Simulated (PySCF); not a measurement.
PySCF input (M06-2X/6-311+G**):

```python
from pyscf import gto, dft

mol = gto.M(
    atom='''
    N     0.31261500    1.25451100   -0.39641500
    H     0.18725900    0.25330700   -0.16296100
    H    -0.50712000    1.58855500   -0.90975800
    H     1.14800800    1.37990100   -0.97317100
    F    -0.35123800   -1.28732500    0.42712000
    H    -0.26783100   -2.21185700    0.50966500
    H     0.41252300    1.79444500    0.46704500
    ''',
    basis='6-311+g**',
    charge=1,
    spin=0,
    verbose=4,
)

mf = dft.RKS(mol, xc='m062x')
mf.grids.level = 4
mf.conv_tol = 1e-9
mf.max_cycle = 100
mf.max_memory = 1500
mf.kernel()
if not mf.converged:
    mf = mf.newton()
    mf.kernel(mf.make_rdm1())
mf.dip_moment()
```

Output:

```
PySCF version 2.14.0

[INPUT] verbose = 4
[INPUT] num. atoms = 7
[INPUT] num. electrons = 20
[INPUT] charge = 1
[INPUT] spin (= nelec alpha-beta = 2S) = 0
[INPUT] symmetry False subgroup None
[INPUT] Mole.unit = angstrom
[INPUT] Symbol           X                Y                Z      unit          X                Y                Z       unit  Magmom
[INPUT]  1 N      0.312615000000   1.254511000000  -0.396415000000 AA    0.590756732431   2.370682210254  -0.749115781669 Bohr   0.0
[INPUT]  2 H      0.187259000000   0.253307000000  -0.162961000000 AA    0.353868224360   0.478680855435  -0.307951658985 Bohr   0.0
[INPUT]  3 H     -0.507120000000   1.588555000000  -0.909758000000 AA   -0.958317912289   3.001933883808  -1.719193459632 Bohr   0.0
[INPUT]  4 H      1.148008000000   1.379901000000  -0.973171000000 AA    2.169420708810   2.607634969013  -1.839026662369 Bohr   0.0
[INPUT]  5 F     -0.351238000000  -1.287325000000   0.427120000000 AA   -0.663743624540  -2.432691683306   0.807139822324 Bohr   0.0
[INPUT]  6 H     -0.267831000000  -2.211857000000   0.509665000000 AA   -0.506127237668  -4.179803956702   0.963127265276 Bohr   0.0
[INPUT]  7 H      0.412523000000   1.794445000000   0.467045000000 AA    0.779555490084   3.391009595595   0.882587137847 Bohr   0.0

nuclear repulsion = 42.3245214865405
number of shells = 40
number of NR pGTOs = 110
number of NR cGTOs = 74
basis = 6-311+g**
ecp = {}

******** <class 'pyscf.dft.rks.RKS'> ********
method = RKS
initial guess = minao
damping factor = 0
level_shift factor = 0
DIIS = <class 'pyscf.scf.diis.CDIIS'>
diis_start_cycle = 1
diis_space = 8
diis_damp = 0
SCF conv_tol = 1e-09
SCF conv_tol_grad = None
SCF max_cycles = 100
direct_scf = True
direct_scf_tol = 1e-13
XC library pyscf.dft.libxc version 7.1.2
    S. Lehtola, C. Steigemann, M. J. T. Oliveira, and M. A. L. Marques,  SoftwareX 7, 1–5 (2018)
XC functionals = m062x
    Y. Zhao and D. G. Truhlar,  Theor. Chem. Acc. 120, 215 (2008)
    Y. Zhao and D. G. Truhlar,  Theor. Chem. Acc. 120, 215 (2008)
radial grids:
    Treutler-Ahlrichs [JCP 102, 346 (1995); DOI:10.1063/1.469408] (M4) radial grids

becke partition: Becke, JCP 88, 2547 (1988); DOI:10.1063/1.454033
pruning grids: <function nwchem_prune>
grids dens level: 4
symmetrized grids: False
atomic radii adjust function: <function treutler_atomic_radii_adjust>
small_rho_cutoff = 0
Set gradient conv threshold to 3.16228e-05
Initial guess from minao.
tot grids = 135256
init E= -157.516600331575
  HOMO = -0.532594950812979  LUMO = -0.00706481609408627  gap/eV = 14.30040
cycle= 1 E= -157.312498193352  delta_E= 0.204  |g|= 0.422  |ddm|= 1.39
  HOMO = -0.628052222086576  LUMO = -0.187617294728721  gap/eV = 11.98484
cycle= 2 E= -157.319762803172  delta_E= -0.00726  |g|= 0.434  |ddm|= 0.383
  HOMO = -0.720368606213723  LUMO = -0.183534253243597  gap/eV = 14.60801
cycle= 3 E= -157.345974625818  delta_E= -0.0262  |g|= 0.0305  |ddm|= 0.164
  HOMO = -0.713836349499889  LUMO = -0.181385677382696  gap/eV = 14.48872
cycle= 4 E= -157.346096264792  delta_E= -0.000122  |g|= 0.00746  |ddm|= 0.0204
  HOMO = -0.714352300567195  LUMO = -0.181506797010499  gap/eV = 14.49946
cycle= 5 E= -157.346104365547  delta_E= -8.1e-06  |g|= 0.00325  |ddm|= 0.00437
  HOMO = -0.714105092580354  LUMO = -0.181330777167933  gap/eV = 14.49753
cycle= 6 E= -157.346106263939  delta_E= -1.9e-06  |g|= 0.000484  |ddm|= 0.00168
  HOMO = -0.714118681001346  LUMO = -0.181354695054864  gap/eV = 14.49725
cycle= 7 E= -157.346106312966  delta_E= -4.9e-08  |g|= 4.36e-05  |ddm|= 0.000333
  HOMO = -0.714124353140116  LUMO = -0.181355502511707  gap/eV = 14.49738
cycle= 8 E= -157.346106313555  delta_E= -5.89e-10  |g|= 8.69e-06  |ddm|= 4.43e-05
  HOMO = -0.714127281441765  LUMO = -0.181355438555165  gap/eV = 14.49746
Extra cycle  E= -157.346106313575  delta_E= -1.98e-11  |g|= 3.81e-06  |ddm|= 8.66e-06
converged SCF energy = -157.346106313575

WARN: System has nonzero charge 1; the dipole moment is origin-dependent.
Location of origin: [0. 0. 0.]

Dipole moment(X, Y, Z, Debye):  1.51964,  3.21910, -1.49644
```

The dipole moment of an ion depends on the origin.

The geometry given is a B3LYP-D3(BJ)/def2-TZVP minimum.
